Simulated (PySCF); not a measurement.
## Finite-field polarisability of At⁺ (astatine, charge +1)

[Xe] 4f14 5d10 6s2 6p4, high-spin 3P determinant. Computed with PySCF 2.14 in aug-cc-pVTZ-PP with ECP60MDF, with a scalar-relativistic core potential. Frozen: 5s2 5p6 5d10. Energy changes in a uniform field (μhartree):

```json
{"axis": "x", "F (au)": "0.003", "HF": "-102.702", "MP2": "-104.013", "CCSD": "-104.055", "CCSD(T)": "-104.215"}
{"axis": "x", "F (au)": "0.006", "HF": "-410.888", "MP2": "-416.139", "CCSD": "-416.305", "CCSD(T)": "-416.947"}
{"axis": "y", "F (au)": "0.0028", "HF": "-99.438", "MP2": "-100.992", "CCSD": "-100.886", "CCSD(T)": "-101.153"}
{"axis": "y", "F (au)": "0.0056", "HF": "-397.887", "MP2": "-404.109", "CCSD": "-403.685", "CCSD(T)": "-404.753"}
```

By symmetry the remaining axis equals x.

(1) Derive α along x at CCSD(T) from the two fields.

(2) And the mean polarisability at each level?

Spin-orbit coupling is strong in this species (close to jj coupling), so the high-spin LS determinant is a model state, not a physical level.

Results:

(1) With ΔE = −αF²/2 − γF⁴/24, α = −(16 ΔE(F) − ΔE(2F))/(6F²) = 23.16 bohr³.

(2) The components xx, yy, zz at CCSD(T) are 23.16, 25.80, 23.16, the third axis being equal by symmetry to one of the two computed. Means: HF 23.67, MP2 24.00, CCSD 23.99, CCSD(T) 24.04 bohr³.
